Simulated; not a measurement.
# Nudged elastic band run: AlH6NO3

The input (input.yaml):

```yaml
crystal:
  periodic: [false, false, false]
  atoms:
    - { symbol: Al, position_ang: [0.12389, -0.500251, 0.008408] }
    - { symbol: O, position_ang: [1.213028, -0.493405, -1.340908] }
    - { symbol: O, position_ang: [0.808155, -0.605412, 1.597466] }
    - { symbol: O, position_ang: [-1.45168, -1.182622, -0.2283] }
    - { symbol: H, position_ang: [0.124023, 1.926475, -0.769698] }
    - { symbol: "N", position_ang: [-0.377928, 1.457525, -0.012977] }
    - { symbol: H, position_ang: [1.168019, -1.165101, -2.026111] }
    - { symbol: H, position_ang: [1.679563, -0.983111, 1.742146] }
    - { symbol: H, position_ang: [-1.772503, -1.903204, 0.32003] }
    - { symbol: H, position_ang: [-1.383642, 1.553803, -0.166763] }
    - { symbol: H, position_ang: [-0.131024, 1.895203, 0.876708] }
basis:
  gaussian: { orbitals: def2-SVP }
hamiltonian:
  xc: b3lyp
  dispersion: d4
neb:
  order_check: false
  images: 2
  f_tol: 0.05
  max_iterations: 60
  climbing: false
  final_atoms:
    - { symbol: Al, position_ang: [-0.03706702, -0.35058403, 0.31779882] }
    - { symbol: O, position_ang: [1.0086803, -0.11112636, -1.36564321] }
    - { symbol: O, position_ang: [0.94615018, -1.02000156, 1.5527971] }
    - { symbol: O, position_ang: [-1.23910907, -1.36139264, -0.39684229] }
    - { symbol: H, position_ang: [0.64090738, 0.81441513, -1.37235485] }
    - { symbol: "N", position_ang: [-0.39489663, 1.4498632, 0.18956443] }
    - { symbol: H, position_ang: [0.53936994, -0.61357485, -2.05195936] }
    - { symbol: H, position_ang: [1.40284356, -0.53451409, 2.24317561] }
    - { symbol: H, position_ang: [-1.56555366, -2.15615873, 0.03201705] }
    - { symbol: H, position_ang: [-1.36347373, 1.74183026, 0.07128273] }
    - { symbol: H, position_ang: [0.06204975, 2.14114366, 0.78016499] }
  initial_path:
    images:
      - { positions_ang: [[0.12389, -0.500251, 0.008408], [1.213028, -0.493405, -1.340908], [0.808155, -0.605412, 1.597466], [-1.45168, -1.182622, -0.2283], [0.124023, 1.926475, -0.769698], [-0.377928, 1.457525, -0.012977], [1.168019, -1.165101, -2.026111], [1.679563, -0.983111, 1.742146], [-1.772503, -1.903204, 0.32003], [-1.383642, 1.553803, -0.166763], [-0.131024, 1.895203, 0.876708]] }
      - { positions_ang: [[0.04031729, -0.60257942, 0.29602721], [1.1377004, -0.20679973, -1.34501111], [0.9132516, -0.8387319, 1.69033255], [-1.35396724, -1.40693869, -0.12021254], [0.31223725, 1.23865932, -0.82878286], [-0.39709322, 1.48957212, 0.00690294], [0.8267806, -0.63047448, -2.09910714], [1.75855436, -0.85551821, 2.01539248], [-1.92946779, -2.065733, 0.09510604], [-1.29773534, 1.7378555, -0.33425219], [-0.0106769, 2.14058851, 0.62360563]] }
      - { positions_ang: [[-0.01333505, -0.55269043, 0.39915748], [1.0695845, -0.07937352, -1.35325618], [0.95924999, -0.97692842, 1.67544291], [-1.28311026, -1.46652891, -0.17639331], [0.48453204, 0.8679727, -1.02966848], [-0.40274943, 1.48701819, 0.07441675], [0.61723091, -0.44663243, -2.10772326], [1.66631455, -0.70598591, 2.18240235], [-1.86048468, -2.15005125, -0.00089828], [-1.29101259, 1.80053125, -0.25490362], [0.05368101, 2.22256873, 0.59142463]] }
      - { positions_ang: [[-0.03706702, -0.35058403, 0.31779882], [1.0086803, -0.11112636, -1.36564321], [0.94615018, -1.02000156, 1.5527971], [-1.23910907, -1.36139264, -0.39684229], [0.64090738, 0.81441513, -1.37235485], [-0.39489663, 1.4498632, 0.18956443], [0.53936994, -0.61357485, -2.05195936], [1.40284356, -0.53451409, 2.24317561], [-1.56555366, -2.15615873, 0.03201705], [-1.36347373, 1.74183026, 0.07128273], [0.06204975, 2.14114366, 0.78016499]] }
```

Run as:

```bash
$ dft run input.yaml --threads 2 --pin off --max-ram 3072MiB --backend cpu --events-out ev --progress --plain --runs-dir out
```

Output, in part (warnings, iteration lines, the closing report on the highest movable image, with atoms numbered from 0):

```
NEB end point (image 0): max|allowed force component| = 2.781e-2 eV/Å (the criterion of neb.relax_end_points is 1.000e-2)
NEB end point (image 3): max|allowed force component| = 2.519e-2 eV/Å (the criterion of neb.relax_end_points is 1.000e-2)
NEB iter   1: max|band force component| = 4.549e0 eV/Å  barrier→ = 1.6360 eV  barrier← = 0.7446 eV  Δτ_max = 0.1981 Å  (101 SCF iters)
NEB iter   2: max|band force component| = 1.608e0 eV/Å  barrier→ = 1.1548 eV  barrier← = 0.2634 eV  Δτ_max = 0.1472 Å  (55 SCF iters)
NEB iter   3: max|band force component| = 1.990e0 eV/Å  barrier→ = 1.0839 eV  barrier← = 0.1926 eV  Δτ_max = 0.0741 Å  (56 SCF iters)
NEB iter   4: max|band force component| = 4.414e-1 eV/Å  barrier→ = 1.0427 eV  barrier← = 0.1513 eV  Δτ_max = 0.0480 Å  (57 SCF iters)
NEB iter   5: max|band force component| = 2.917e-1 eV/Å  barrier→ = 1.0229 eV  barrier← = 0.1315 eV  Δτ_max = 0.1481 Å  (58 SCF iters)
NEB iter   6: max|band force component| = 2.461e-1 eV/Å  barrier→ = 0.9759 eV  barrier← = 0.0846 eV  Δτ_max = 0.0826 Å  (55 SCF iters)
NEB iter   7: max|band force component| = 2.023e-1 eV/Å  barrier→ = 0.9615 eV  barrier← = 0.0701 eV  Δτ_max = 0.1036 Å  (52 SCF iters)
NEB iter   8: max|band force component| = 3.236e-1 eV/Å  barrier→ = 0.9577 eV  barrier← = 0.0664 eV  Δτ_max = 0.0441 Å  (51 SCF iters)
NEB iter   9: max|band force component| = 1.242e-1 eV/Å  barrier→ = 0.9501 eV  barrier← = 0.0587 eV  Δτ_max = 0.0514 Å  (52 SCF iters)
NEB iter  10: max|band force component| = 1.508e-1 eV/Å  barrier→ = 0.9427 eV  barrier← = 0.0513 eV  Δτ_max = 0.0257 Å  (54 SCF iters)
NEB iter  11: max|band force component| = 1.313e-1 eV/Å  barrier→ = 0.9345 eV  barrier← = 0.0431 eV  Δτ_max = 0.0259 Å  (55 SCF iters)
NEB iter  12: max|band force component| = 5.054e-1 eV/Å  barrier→ = 0.9279 eV  barrier← = 0.0365 eV  Δτ_max = 0.0129 Å  (50 SCF iters)
NEB iter  13: max|band force component| = 1.389e-1 eV/Å  barrier→ = 0.9239 eV  barrier← = 0.0325 eV  Δτ_max = 0.0258 Å  (52 SCF iters)
NEB iter  14: max|band force component| = 6.721e-2 eV/Å  barrier→ = 0.9197 eV  barrier← = 0.0283 eV  Δτ_max = 0.0519 Å  (54 SCF iters)
NEB iter  15: max|band force component| = 7.229e-2 eV/Å  barrier→ = 0.9152 eV  barrier← = 0.0238 eV  Δτ_max = 0.0257 Å  (48 SCF iters)
NEB iter  16: max|band force component| = 6.288e-2 eV/Å  barrier→ = 0.9132 eV  barrier← = 0.0218 eV  Δτ_max = 0.0257 Å  (52 SCF iters)
NEB iter  17: max|band force component| = 5.669e-2 eV/Å  barrier→ = 0.9109 eV  barrier← = 0.0195 eV  Δτ_max = 0.0259 Å  (51 SCF iters)
NEB iter  18: max|band force component| = 4.201e-2 eV/Å  barrier→ = 0.9092 eV  barrier← = 0.0178 eV  Δτ_max = 0.0000 Å  (103 SCF iters)
Total energy: -14323.38495857 eV, -526.3746884883 hartree
Atom 0 at    -0.135223    -0.299844     0.392263 Å, force     0.028086    -0.007199    -0.011125 eV/Å
Atom 1 at     1.084048    -0.135601    -1.190808 Å, force     0.024683    -0.010540    -0.010898 eV/Å
Atom 2 at     0.787644    -0.794950     1.751922 Å, force    -0.021149     0.027656    -0.004024 eV/Å
Atom 3 at    -1.369931    -1.308592    -0.257397 Å, force     0.012868    -0.011623    -0.027750 eV/Å
Atom 4 at     0.729070     0.808713    -1.196883 Å, force    -0.041496    -0.011852    -0.006098 eV/Å
Atom 5 at    -0.449709     1.489722     0.078655 Å, force    -0.017692     0.009465     0.000365 eV/Å
Atom 6 at     0.721511    -0.590101    -1.967728 Å, force    -0.008278     0.010194     0.023751 eV/Å
Atom 7 at     1.731098    -0.968367     1.751644 Å, force     0.010808    -0.019903     0.007045 eV/Å
Atom 8 at    -1.596539    -2.160749     0.122863 Å, force    -0.007759    -0.001618     0.013228 eV/Å
Atom 9 at    -1.386494     1.763494    -0.215605 Å, force     0.014215     0.008626     0.001128 eV/Å
Atom 10 at    -0.115572     2.196175     0.731075 Å, force     0.005715     0.006795     0.014379 eV/Å
Dipole moment:     0.217553     0.067567    -0.423437 e Å
```

The run converged. No image climbed, so the highest image needn't sit at the top of the path. So few images can step over the top or miss a turn of the path. The orbitals stay closed-shell, which can raise the energy where a bond breaks towards radicals; this wasn't checked here.

Final band (atoms are numbered from 1 in the order of the input):

| image | path coordinate (Å) | energy (eV) | H5–N6 (Å) | O2–H5 (Å) |
| --- | --- | --- | --- | --- |
| 0 | 0.00 | 0.00 | 1.02 | 2.71 |
| 1 | 0.98 | 0.17 | 1.04 | 1.95 |
| 2 | 1.96 | 0.91 | 1.87 | 1.01 |
| 3 | 2.94 | 0.89 | 1.98 | 1.00 |

Run time: 80 s on 2 threads of Arm Neoverse V2, with other jobs on the host, peak memory 0.22 GiB.
